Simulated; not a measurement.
Nb2+, configuration [Kr] 4d3 (the NIST ground configuration). Calculated with a radial shooting solver on a logarithmic mesh with Libxc functionals: Dirac Kohn-Sham, AM05, spin-unpolarised, spherical densities, finite nucleus; open shells fill j = l - 1/2 first; Fermi nuclear charge, rms radius 4.324 fm.

X-ray form factor f0, the Fourier transform of the density (f0(0) = 39):

| sin(theta)/lambda (1/angstrom) | f0 (electrons) |
|---|---|
| 0.05 | 38.444 |
| 0.1 | 36.920 |
| 0.15 | 34.774 |
| 0.2 | 32.372 |
| 0.25 | 29.989 |
| 0.3 | 27.783 |
| 0.4 | 24.110 |
| 0.5 | 21.332 |
| 0.6 | 19.134 |
| 0.8 | 15.513 |
| 1 | 12.426 |
| 1.25 | 9.455 |
| 1.5 | 7.539 |
| 2 | 5.688 |

Timing: the run behind this needed 0.11 s of wall time on one thread (processor not recorded).
